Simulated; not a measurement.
Reactions of `C=[CH][In]([F])[Cl]`.

Calculated with an electronic-structure code (gas phase, PBE0-D4/def2-TZVP geometries, no zero-point term in ΔE). CBS: MP2 limit from def2 TZ/QZ plus the TZ coupled-cluster correction, frozen cores. This one scheme is used for every species. Functionals use def2-TZVPP. def2 core potentials past Kr. For In outer-core shells are correlated without core-valence functions, which leaves a few kJ/mol of doubt a bond. One conformer a species, not always the lowest.

```json
{"reaction": "`C=[CH][In]([F])[Cl]` + `[F][AlH2]` → `C=[CH][AlH][F]` + `[F][InH][Cl]`", "CCSD/CBS(def2) (eV)": "-0.21", "ωB97X-V (eV)": "-0.25"}
{"reaction": "`C=[CH][In]([F])[Cl]` + `OCc1ccccc1` → `C=COCc1ccccc1` + `[F][InH][Cl]`", "CCSD/CBS(def2) (eV)": "0.51", "ωB97X-V (eV)": "0.37"}
{"reaction": "`C=[CH][In]([F])[Cl]` + CH₄ → `[CH3][In]([F])[Cl]` + `C=C`", "CCSD/CBS(def2) (eV)": "0.02", "ωB97X-V (eV)": "0.04"}
{"reaction": "`C=[CH][In]([F])[Cl]` + `O=C/C=C\\O` → `[F][In-]1([Cl])[O]C=CC=[O+]1` + `C=C`", "CCSD/CBS(def2) (eV)": "-1.47", "ωB97X-V (eV)": "-1.38"}
{"reaction": "`C=[CH][In]([F])[Cl]` + H₂ → `[F][InH][Cl]` + `C=C`", "CCSD/CBS(def2) (eV)": "-0.33", "ωB97X-V (eV)": "-0.35"}
```

Q: Give the CCSD(T)/CBS values in the same order. (Estimate.)

A: The calculation gave: -0.20, 0.51, 0.03, -1.43, -0.26 eV.

Largest T1 diagnostic: 0.018, for `O=C/C=C\O`.

Wall-clock times of runs on species here: PBE0-D4/def2-TZVP vibrational analysis (11 runs), 0.15 s to 9 min each. They ran on 2 to 4 threads of AMD EPYC 7R13 or Arm Neoverse V2 (where recorded), plus one NVIDIA H100 GPU for 2 of the runs. Some shared hosts and GPUs; development build.
